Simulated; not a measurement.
Gas-phase electronic energies from the program, PBE0-D4/def2-TZVP geometries. CBS: MP2 limit from def2 TZ/QZ plus the TZ coupled-cluster correction, frozen cores. Functionals use def2-TZVPP. Elements past krypton have def2 core potentials. For Sn outer-core shells are correlated without core-valence functions, which leaves a few kJ/mol of doubt a bond. One conformer a species, not always the lowest.

Reaction (substitution at a C–O bond): `C[O][Sn]([F])([F])[O]C` + `S[SiH]1CC1` → `CS[SiH]1CC1` + `C[O][Sn]([OH])([F])[F]`

`C[O][Sn]([F])([F])[O]C`:

Cartesian coordinates in Å:
```
C 1.438 -1.967 0.763
O 1.073 -0.631 1.077
Sn 0.682 0.645 -0.313
F 0.991 2.366 0.422
F 1.892 0.360 -1.746
O -1.090 0.615 -1.069
C -2.172 1.272 -0.426
H 2.280 -2.014 0.066
H 0.598 -2.530 0.343
H 1.737 -2.442 1.700
H -1.953 2.324 -0.216
H -3.022 1.226 -1.109
H -2.453 0.776 0.509
```

`S[SiH]1CC1`:

Cartesian coordinates in Å:
```
S -0.637 -2.193 0.967
Si 0.534 -0.596 0.208
C -0.224 0.679 -0.885
C -0.050 1.105 0.593
H -0.473 -2.988 -0.104
H 1.984 -0.863 0.106
H 0.400 1.193 -1.610
H -1.245 0.543 -1.225
H -0.966 1.233 1.162
H 0.677 1.886 0.789
```

`CS[SiH]1CC1`:

Z-matrix (Å, degrees):
```
C
S 1 1.819
H 1 1.090 2 106.6
H 1 1.089 2 110.9 3 118.8
H 1 1.090 2 111.2 3 -118.4
Si 2 2.109 1 100.4 3 178.8
C 6 1.846 2 120.4 1 85.9
C 6 1.841 2 117.7 1 143.2
H 6 1.480 2 115.6 1 -66.8
H 7 1.086 6 119.3 2 -150.7
H 7 1.085 6 119.2 2 -5.0
H 8 1.085 6 119.3 2 144.5
H 8 1.085 6 119.0 2 -0.4
```

`C[O][Sn]([OH])([F])[F]`:

Cartesian coordinates in Å:
```
C -0.944 -0.559 1.390
O -1.202 0.024 0.121
Sn 0.223 0.320 -1.131
O 1.695 1.293 -0.348
F 0.915 -1.303 -1.841
F -0.522 1.240 -2.605
H -1.883 -0.533 1.946
H -0.624 -1.602 1.301
H -0.191 -0.001 1.957
H 2.534 1.121 -0.788
```

**Question.** Is it downhill or uphill in electronic energy at CCSD(T)/CBS, and by how much? (An estimate is asked.)

**Answer.** The calculation gave: Downhill: ΔE = -11.7 kcal/mol.

**Question.** What do these levels give: PBE-D4, BLYP-D4, B2PLYP, r2SCAN0, CCSD/def2-SVP, MP2/CBS(def2)? (An estimate is asked.)

**Answer.** The calculation gave: PBE-D4 -11.8, BLYP-D4 -10.5, B2PLYP -10.9, r2SCAN0 -11.7, CCSD/def2-SVP -6.3, MP2/CBS(def2) -13.5 kcal/mol.

**Question.** What do rigid-rotor, harmonic-oscillator terms from PBE0-D4/def2-TZVP frequencies (298.15 K, 1 bar) make of the CCSD(T)/CBS value? (Best estimate.)

**Answer.** The program gave: ΔZPE = +0.9 kcal/mol, ΔH = -10.9 kcal/mol, ΔS = 1 J/(mol·K), ΔG = -10.9 kcal/mol. Modes under 50 cm⁻¹ make the entropy rough.

Largest T1 diagnostic among the species: 0.015.

At CCSD(T), def2-SVP lies +5.2 kcal/mol from the extrapolated value and def2-TZVPP +0.8 kcal/mol. Leaving LDA and LC-ωPBE aside and taking each functional with its dispersion term where it has one, the values, not all of them listed here, spread over 2.1 kcal/mol, from revPBE-D4 to CAM-B3LYP-D4.

Wall times of runs on species here (10 to 13 atoms): revPBE-D4/def2-TZVPP single point (4 runs), 2.1 to 4.6 s each on 2 to 4 threads, plus one NVIDIA H100 GPU for one of the runs; PBE-D4/def2-TZVPP single point (4 runs), 2.6 to 6 s each on 2 to 4 threads, plus one NVIDIA H100 GPU for one of the runs; PBE0-D4/def2-TZVPP single point (4 runs), 3 to 5 s each on 2 to 4 threads, plus one NVIDIA H100 GPU for one of the runs; CCSD(T)/def2-SVP single point (4 runs), 4.4 to 7 s each on 2 to 4 threads, plus one NVIDIA H100 GPU for 2 of the runs; PBE0-D4/def2-TZVP relaxation (4 runs), 30 to 69 s each on 2 to 4 threads, plus one NVIDIA H100 GPU for 2 of the runs; PBE0-D4/def2-TZVP vibrational analysis (4 runs), 1.8 to 3.4 min each on 2 to 4 threads, plus one NVIDIA H100 GPU for 2 of the runs. They ran on various AMD EPYC, Arm Neoverse and Intel Xeon processors. The hosts and some GPUs were shared, and the program was a development build.
